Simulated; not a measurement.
Reaction (formal exchange of groups at a C–Si bond): `C[Si](Cl)(Cl)C#N` + `C=C=O` → `N#CC=C=O` + `C[SiH](Cl)Cl`

Gas-phase electronic energies from the program, PBE0-D4/def2-TZVP geometries. CCSD(T)/CBS adds triple-zeta CCSD(T) − MP2 to the extrapolated MP2 energy (def2 sets, frozen cores). This one scheme is used for every species. DFT in def2-TZVPP. B3LYP here is the variant with VWN-RPA as its local correlation; programs differ in this. HSE06 is defined as in plane-wave codes.

| level | ΔE (kJ/mol) | difference from CCSD(T)/CBS |
| --- | --- | --- |
| LDA (SPW92) | 31.6 | -20.4 |
| ωB97M-V | 50.8 | -1.2 |
| PBE-QIDH | 44.3 | -7.7 |
| r2SCAN | 42.8 | -9.2 |
| B3LYP | 39.8 | -12.2 |
| r2SCAN0 | 43.1 | -8.9 |
| HSE06 | 37.6 | -14.4 |
| HF/def2-SVP | 37.1 | -14.9 |
| MP2/def2-TZVPP | 50.9 | -1.1 |
| HF/CBS(def2) | 44.5 | -7.5 |
| CCSD(T)/CBS | 52.0 | 0 |

Largest T1 diagnostic among the species: 0.017.

At CCSD(T), def2-SVP lies −12.7 kJ/mol from the extrapolated value and def2-TZVPP −0.9 kJ/mol. In def2-TZVPP, CCSD(T) changes the Hartree–Fock value by +6.4 kJ/mol (the triples alone add +0.5 kJ/mol) and MP2 changes it by +6.2 kJ/mol. Leaving LDA and LC-ωPBE aside and taking each functional with its dispersion term where it has one, the values, not all of them listed here, spread over 12.3 kJ/mol, from PBE-D4 to ωB97M-V. LDA lies −3.8 kJ/mol from PBE without D4.

CCSD(T)/CBS has its own doubt, a few kJ/mol and more with outer-core shells, so smaller differences from it don't rank the levels.

Wall times of runs on species here (5 to 9 atoms): PBE-D4/def2-TZVPP single point (4 runs), 0.85 to 3.8 s each on 2 to 4 threads; PBE0-D4/def2-TZVP vibrational analysis (4 runs), 21 s to 1.9 min each on 2 to 4 threads, plus one NVIDIA H100 GPU for one of the runs. They ran on AMD EPYC 7R13 or Arm Neoverse V1 (where recorded). Some hosts and some GPUs were shared with other jobs. The program was a development build.
